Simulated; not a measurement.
The numbers below are computed, except where a source is named.
Cf3+, configuration [Rn] 5f9 (the NIST ground configuration). Code: a radial shooting solver on a logarithmic mesh with Libxc functionals. Model: Dirac Kohn-Sham, BLYP, spin-unpolarised, spherical densities, point nucleus; open shells are shared between the two j in proportion to 2j + 1.

Spin-orbit splittings of the eigenvalues, e(l+1/2) - e(l-1/2), with zeta = 2 splitting/(2l+1) and mean radii in bohr:

| shell | occ. | splitting (eV) | zeta (eV) | <r> j=l-1/2 | <r> j=l+1/2 |
|---|---|---|---|---|---|
| 2p | 6 | 5275 | 3516 | 0.04098 | 0.05209 |
| 3p | 6 | ? | ? | 0.1249 | 0.1448 |
| 3d | 10 | 240.6 | 96.25 | 0.1244 | 0.1301 |
| 4p | 6 | 332.3 | 221.6 | 0.2858 | 0.3240 |
| 4d | 10 | 59.53 | 23.81 | 0.3183 | 0.3293 |
| 4f | 14 | 16.32 | 4.662 | 0.3132 | 0.3185 |
| 5p | 6 | 84.65 | 56.43 | 0.6085 | 0.6890 |
| 5d | 10 | 12.59 | 5.035 | 0.7566 | 0.7843 |
| 5f | 9 | 1.738 | 0.4966 | 1.113 | 1.146 |
| 6p | 6 | 13.87 | 9.248 | 1.428 | 1.671 |

Estimate the 3p splitting.

Answer. 1236 eV (zeta = 823.8 eV).

Timing: the run behind this took 0.23 s on one thread (processor not recorded).
